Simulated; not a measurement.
Reactions of `[CH3][Al]([AlH2])[SiH3]`.

Program: an electronic-structure code. Geometries: PBE0-D4/def2-TZVP. ΔE: electronic, gas phase. CCSD(T)/CBS is the MP2 limit (def2-TZVPP, def2-QZVPP) plus CCSD(T) − MP2 in def2-TZVPP, frozen cores. This one scheme is used for every species. Functionals use def2-TZVPP. For Br outer-core shells are correlated without core-valence functions, which leaves a few kJ/mol of doubt a bond. Scalar relativity is left out up to krypton. One conformer a species, not always the lowest. Close contacts that the SMILES don't draw, and that count in the energies: S···Al 2.50 Å in `[AlH2][O]CS[SiH3]`; Al···F 1.99 Å in `[F][Al]([F])[S][AlH2]`.

| reaction | CCSD(T)/CBS(def2) (kJ/mol) |
| --- | --- |
| `[CH3][Al]([AlH2])[SiH3]` + `O[SiH3]` → `[CH3][Al]([SiH3])[O][SiH3]` + `[AlH3]` | -164 |
| `[CH3][Al]([AlH2])[SiH3]` + H₂O → `[CH3][Al]([OH])[AlH2]` + SiH₄ | ? |
| `[CH3][Al]([AlH2])[SiH3]` + `BSC=C` → `C=[CH][Al]([CH3])[SiH3]` + `B[S][AlH2]` | -144 |
| `[CH3][Al]([AlH2])[SiH3]` + HCl → `[CH3][Al]([SiH3])[Cl]` + `[AlH3]` | ? |
| `[CH3][Al]([AlH2])[SiH3]` + `C=N` → `C=[N][AlH2]` + `[CH3][AlH][SiH3]` | -75 |
| `[CH3][Al]([AlH2])[SiH3]` + `OCS[SiH3]` → `[AlH2][O]CS[SiH3]` + `[CH3][AlH][SiH3]` | -157 |
| `[CH3][Al]([AlH2])[SiH3]` + `C[SiH2]BN` → `C[SiH2][B](N)[AlH2]` + `[CH3][AlH][SiH3]` | 35 |
| `[CH3][Al]([AlH2])[SiH3]` + `[F][Al]([F])[SH]` → `[F][Al]([F])[S][AlH2]` + `[CH3][AlH][SiH3]` | ? |
| `[CH3][Al]([AlH2])[SiH3]` + CH₃NH₂ → `C[NH][Al]([CH3])[SiH3]` + `[AlH3]` | -96 |
| `[CH3][Al]([AlH2])[SiH3]` + HBr → `[CH3][Al]([SiH3])[Br]` + `[AlH3]` | -173 |

(1) Fill in the missing values. (Best estimate.)

Largest T1 diagnostic: 0.015, for `C=[N][AlH2]`.

Answers

(1) The program gave: `[CH3][Al]([AlH2])[SiH3]` + H₂O → `[CH3][Al]([OH])[AlH2]` + SiH₄: -133.4 kJ/mol; `[CH3][Al]([AlH2])[SiH3]` + HCl → `[CH3][Al]([SiH3])[Cl]` + `[AlH3]`: -170.1 kJ/mol; `[CH3][Al]([AlH2])[SiH3]` + `[F][Al]([F])[SH]` → `[F][Al]([F])[S][AlH2]` + `[CH3][AlH][SiH3]`: -145.1 kJ/mol.

Wall times of runs on species here (2 to 15 atoms): PBE0-D4/def2-TZVPP single point (25 runs), 0.2 to 4.9 s each; PBE0-D4/def2-TZVP relaxation (25 runs), 0.65 s to 3.7 min each; MP2/def2-QZVPP single point (19 runs), 4.3 to 53 s each; PBE0-D4/def2-TZVP vibrational analysis (19 runs), 0.8 s to 3.2 min each. They ran on 2 to 4 threads of various AMD EPYC, Arm Neoverse and Intel Xeon processors (where recorded). Some hosts were shared, and the program was a development build.
